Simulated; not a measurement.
Species: Cs I. Configuration: [Xe] 6s0.75 6p0.25 (fractional occupations, a model configuration). All-electron calculation, scalar-relativistic Kohn-Sham, LDA (Slater exchange, VWN5 correlation), spin-polarised, spherical densities, point nucleus; open shells are filled with parallel spins first (spin-orbit coupling, left out, can overturn this in heavy ions). Program: a radial shooting solver on a logarithmic mesh with Libxc functionals.

X-ray form factor f0, the Fourier transform of the density (f0(0) = 55):

sin(theta)/lambda (1/angstrom)  f0 (electrons)
0.05                                    53.544
0.1                                     50.640
0.15                                    47.319
0.2                                     43.920
0.25                                    40.744
0.3                                     37.924
0.4                                     33.233
0.5                                     29.365
0.6                                     26.064
0.8                                     21.075
1                                       17.885
1.25                                    15.144
1.5                                     12.802
2                                        8.856

Timing: the run behind this needed 0.29 s on one thread (processor not recorded).
